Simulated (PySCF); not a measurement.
FS, charge -1, singlet, at a GFN2-xTB geometry (a state made from the parent by changing its charge) (in this run its highest filled SCF level lies above zero, so its values depend strongly on the basis, on diffuse functions most of all). Base run: PBE0/6-31G* (PySCF).

Input for PySCF:
```python
from pyscf import gto, scf, dft, solvent

mol = gto.Mole()
mol.atom = '''
    F    -0.00000000   -0.00000000   -1.11677957
    S     0.00000000    0.00000000    0.62818851
'''
mol.basis = '6-31g*'
mol.charge = -1
mol.verbose = 3
mol.build()

mf = dft.RKS(mol)
mf.xc = 'pbe0'
mf.kernel()
```

Variants of this job, named by their change:

```
change                                                          ΔE vs base (kcal/mol)  HOMO-LUMO gap (eV)
--------------------------------------------------------------  ---------------------  ------------------
base                                                                            0.000                5.16
model = C-PCM; solvent = tetrahydrofuran                                       -60.43                5.30
model = IEF-PCM; solvent = methanol                                             -67.7                5.32
model = IEF-PCM; solvent = n-hexane                                            -32.47                5.22
model = ddCOSMO; solvent = tetrahydrofuran                                 (withheld)                5.29
model = IEF-PCM; solvent = tetrahydrofuran; lebedev_order = 11                 -59.75                5.29
model = IEF-PCM; solvent = tetrahydrofuran; vdw_scale = 1.0                (withheld)          (withheld)
model = IEF-PCM; solvent = tetrahydrofuran; vdw_scale = 1.1                     -63.0                5.34
model = IEF-PCM; solvent = tetrahydrofuran; r_probe = 0.5                      -51.03                5.22
model = IEF-PCM; solvent = tetrahydrofuran                                 (withheld)                5.29
model = SS(V)PE; solvent = tetrahydrofuran                                     -59.74                5.29
model = IEF-PCM; solvent = tetrahydrofuran; lebedev_order = 41                 -60.33                5.29
```

Question: Complete the blanks.

Answer: 
- model = ddCOSMO; solvent = tetrahydrofuran, ΔE vs base (kcal/mol): -58.97
- model = IEF-PCM; solvent = tetrahydrofuran; vdw_scale = 1.0, ΔE vs base (kcal/mol): -64.5
- model = IEF-PCM; solvent = tetrahydrofuran; vdw_scale = 1.0, HOMO-LUMO gap (eV): 5.39
- model = IEF-PCM; solvent = tetrahydrofuran, ΔE vs base (kcal/mol): -60.30

The base is the gas phase, so ΔE is the electrostatic part of solvation at a fixed geometry, without cavity and dispersion terms.

The gas-phase anion may not be bound at this level, which the solvent then changes.
